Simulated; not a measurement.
A set of 12 reactions (silylene extrusion), with CCSD(T)/CBS values in kJ/mol:

| reaction | ΔE |
| --- | --- |
| `C#C[Si](F)(F)C#C` → `F[Si]F` + `C#CC#C` | 224.4 |
| `C#C[SiH]([SiH3])Cl` → `C#C[SiH3]` + `[SiH]Cl` | 197.4 |
| `F[SiH](F)[O][GeH3]` → `F[Si]F` + `[OH][GeH3]` | 289.2 |
| `OC(O)C[SiH3]` → `CC(O)O` + `[SiH2]` | 228.6 |
| `C#CC[SiH2]C` → `C#CCC` + `[SiH2]` | 277.6 |
| `CO[SiH](N)Cl` → `CON` + `[SiH]Cl` | 590.8 |
| `N[SiH](Cl)BF` → `BF` + `N[Si]Cl` | 96.8 |
| `CO[SiH2]C[SiH3]` → `CO[SiH2]C` + `[SiH2]` | 241.5 |
| `CC[SiH](N)[SiH3]` → `CC[SiH3]` + `N[SiH]` | 154.6 |
| `CO[Si](C)(N)F` → `C[Si]F` + `CON` | 606.9 |
| `C[SiH](N)[GaH2]` → `[GaH3]` + `C[Si]N` | 167.1 |
| `O[SiH2][SiH2][SiH2]F` → `O[SiH2][SiH3]` + `F[SiH]` | 204.4 |

Calculated with an electronic-structure code (gas phase, PBE0-D4/def2-TZVP geometries, no zero-point term in ΔE). CCSD(T)/CBS is the MP2 limit (def2-TZVPP, def2-QZVPP) plus CCSD(T) − MP2 in def2-TZVPP, frozen cores. This one scheme is used for every species. DFT in def2-TZVPP. B3LYP here is the variant with VWN-RPA as its local correlation; programs differ in this. For Ga, Ge outer-core shells are correlated without core-valence functions, which leaves a few kJ/mol of doubt a bond. Scalar relativity is left out up to krypton. Each species was taken in one conformer, which may not be the lowest.

Question: Give the mean, mean absolute and largest difference (level minus CCSD(T)/CBS, kJ/mol) for: r2SCAN-D4, PBE0-D4, B3LYP-D4, ωB97X-V, ωB97M-V, PBE, B3LYP, HF/def2-TZVPP, CCSD/def2-TZVPP, CCSD(T)/def2-TZVPP, HF/def2-QZVPP, MP2/def2-QZVPP, SCS-MP2/def2-QZVPP, MP2/CBS(def2). (An estimate is asked.)

Answer: The calculation gave: 
| level | mean | mean absolute | largest |
| --- | --- | --- | --- |
| r2SCAN-D4 | 13.5 | 14.2 | 24.1 |
| PBE0-D4 | 6.0 | 12.1 | 17.0 |
| B3LYP-D4 | -10.6 | 10.6 | -27.3 |
| ωB97X-V | 5.3 | 7.3 | 11.8 |
| ωB97M-V | -10.2 | 10.2 | -15.7 |
| PBE | -19.4 | 19.4 | -53.0 |
| B3LYP | -26.3 | 26.3 | -42.8 |
| HF/def2-TZVPP | -11.7 | 17.0 | -28.6 |
| CCSD/def2-TZVPP | -8.0 | 8.0 | -13.7 |
| CCSD(T)/def2-TZVPP | -6.4 | 6.4 | -11.4 |
| HF/def2-QZVPP | -11.4 | 17.3 | -27.7 |
| MP2/def2-QZVPP | 14.9 | 14.9 | 32.0 |
| SCS-MP2/def2-QZVPP | 3.5 | 4.8 | 12.8 |
| MP2/CBS(def2) | 17.5 | 17.5 | 35.9 |

The largest T1 diagnostic in the set is 0.015, for `N[SiH]` (customary mark 0.02).

CCSD(T)/CBS is a level of theory with its own doubt, and the functionals carry their triple-zeta basis error, so these figures describe this set and don't rank the functionals.

Wall times of runs on species here (3 to 16 atoms): PBE0-D4/def2-TZVPP single point (31 runs), 0.25 to 8 s each on 2 to 4 threads, plus one NVIDIA H100 GPU for 3 of the runs; wB97X-V/def2-TZVPP single point (31 runs), 0.7 to 19 s each on 2 to 4 threads, plus one NVIDIA H100 GPU for 3 of the runs; PBE0-D4/def2-TZVP relaxation (31 runs), 1.3 s to 1.9 min each on 2 to 4 threads, plus one NVIDIA H100 GPU for 3 of the runs; PBE0-D4/def2-TZVP vibrational analysis (26 runs), 0.9 s to 4.6 min each on 2 to 4 threads, plus one NVIDIA H100 GPU for one of the runs. They ran on various AMD EPYC, Arm Neoverse and Intel Xeon processors (where recorded). Some hosts and some GPUs were shared, and the program was a development build.
